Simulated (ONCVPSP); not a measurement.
## Before and after: ONCV potential for U

```json
{
  "Element": "uranium (U)",
  "Generator": "ONCVPSP 4.0.1",
  "Type": "optimised norm-conserving Vanderbilt (ONCV)",
  "Functional": "PBE",
  "Relativity": "fully relativistic",
  "Frozen core": "[Xe] 4f14",
  "Valence charge": "24",
  "Reference configuration": "5d10 5f3 6s2 6p6 6d1 7s2",
  "Partial waves": "6s+7s: rc 2.85 bohr, ncon 4, nbas 7, qcut 5.1 1/bohr, 2 projectors; 6p: rc 2.55 bohr, ncon 3, nbas 7, qcut 4.6 1/bohr, 2 projectors, debl 3.1 Ha; 5d+6d: rc 1.20 bohr, ncon 4, nbas 9, qcut 10.9 1/bohr, 2 projectors; 5f: rc 1.65 bohr, ncon 5, nbas 10, qcut 8.4 1/bohr, 1 projector",
  "Local potential": "polynomial inside 1.00 bohr (lpopt 5, dvloc0 4 Ha)",
  "Core correction": "none"
}
```

Open shells are filled in proportion to 2j + 1.

Change: scalar-relativistic.

Cutoffs: the cutoffs (Ha) at which the residual kinetic energy of the hardest occupied pseudo-wave falls to 1 and 0.1 mHa per electron; they do not see the model core or the augmentation charge, which bear on the density cutoff. Errors are all-electron minus pseudo energies relative to the spin-unpolarised reference configuration.

**Question.** What does the change do?

**Answer.** The potential gets neither clearly harder nor softer (45 Ha and 137 Ha → 44 Ha and 137 Ha); both files keep a bound ghost (p, s); of the 3 tests that both files solve, the error grows in 2 and shrinks in 1 by more than 15 % and 0.3 meV (median size 1.4 → 4.1 meV).

```csv
quantity,base,changed
"cutoff, loose",45 Ha,44 Ha
"cutoff, tight",137 Ha,137 Ha
loose cutoff by channel,"s 7.1 Ha, p 5.9 Ha, d 45 Ha, f 37 Ha","s 7.1 Ha, p 4.6 Ha, d 44 Ha, f 36 Ha"
bound ghosts,"s, p3/2, p1/2","s, p"
GHOST(+) flags under 300 eV,f7/2 at 120.2 eV,f at 181.2 eV
tests with a reliable result,3 of 4,3 of 4
"error for 5d10 5f3 6s2 6p6 6d1 7s1, meV [ΔE 6.72 → 6.71 eV]",-0.1,-4.1
"error for 5d10 5f3 6s2 6p6 6d1 7s0, meV [ΔE 18.76 → 18.75 eV]",-1.4,-12
"error for 5d10 5f3 6s2 6p6 6d1 7s1 7p1, meV [ΔE 3.12 → 3.19 eV]",+1.9,+0.9
s: phases at 2.89 bohr within 0.05 rad from the reference energy up to (Ha; the scan ends near 5),2.2,2.2
```

 A true bound ghost makes a file unfit for plane-wave use even where its test errors are small: the radial tests pick states by their node count and pass the ghost by.

The phases are scanned on a grid, which can step over a narrow ghost, so a range of agreement may be shorter than given.

Of two timed runs behind this, the shorter took 9.1 s of wall time and the longer 12 s, on one thread (processor not recorded).
